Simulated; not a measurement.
Values are calculated unless marked as measured or tabulated.
Ra LXXXVIII, 1 electrons, occupied as 1s1. Code: a radial shooting solver on a logarithmic mesh with Libxc functionals. Model: Dirac Kohn-Sham, exchange-only PBE, spin-unpolarised, spherical densities, finite nucleus; Fermi nuclear charge, rms radius 5.7211 fm.

Normalised radial functions P(r) = r R(r) (large component), r in bohr:

| r | 1s1/2 |
|---|---|
| 0.0008225 | 2.2467 |
| 0.0008839 | 2.3623 |
| 0.0009499 | 2.4827 |
| 0.001029 | 2.6222 |
| 0.001106 | 2.7531 |
| 0.001188 | 2.8890 |
| 0.001277 | 3.0299 |
| 0.001373 | 3.1757 |
| 0.001475 | 3.3264 |
| 0.001598 | 3.4995 |
| 0.001717 | 3.6601 |
| 0.001845 | 3.8249 |
| 0.001983 | 3.9939 |
| 0.002131 | 4.1664 |
| 0.002309 | 4.3618 |
| 0.002481 | 4.5405 |
| 0.002666 | 4.7211 |
| 0.002865 | 4.9029 |
| 0.003079 | 5.0850 |
| 0.003336 | 5.2865 |
| 0.003585 | 5.4659 |
| 0.003852 | 5.6421 |
| 0.00414 | 5.8137 |
| 0.004449 | 5.9793 |
| 0.004819 | 6.1541 |
| 0.005179 | 6.3012 |
| 0.005566 | 6.4365 |
| 0.005981 | 6.5581 |
| 0.006428 | 6.6638 |
| 0.006908 | 6.7514 |
| 0.007483 | 6.8247 |
| 0.008042 | 6.8667 |
| 0.008642 | 6.8838 |
| 0.009287 | 6.8737 |
| 0.009981 | 6.8346 |
| 0.01081 | 6.7553 |
| 0.01162 | 6.6502 |
| 0.01249 | 6.5121 |
| 0.01342 | 6.3408 |
| 0.01442 | 6.1364 |
| 0.01562 | 5.8715 |
| 0.01679 | 5.6008 |
| 0.01804 | 5.3019 |
| 0.01939 | 4.9780 |
| 0.02083 | 4.6328 |
| 0.02257 | 4.2299 |
| 0.02426 | 3.8554 |
| 0.02607 | 3.4755 |
| 0.02801 | 3.0962 |
| 0.0301 | 2.7233 |
| 0.03235 | 2.3627 |
| 0.03505 | 1.9832 |
| 0.03766 | 1.6658 |
| 0.04047 | 1.3755 |
| 0.04349 | 1.1150 |
| 0.04674 | 0.8861 |
| 0.05063 | 0.6695 |
| 0.05441 | 0.5078 |
| 0.05848 | 0.3757 |

1s1/2: eigenvalue -118298 eV, 0 radial nodes, <r> = 0.0144 bohr, 90 % of the charge inside 0.0266 bohr.

Timing: the calculation behind this took 0.01 s on one thread (processor not recorded).
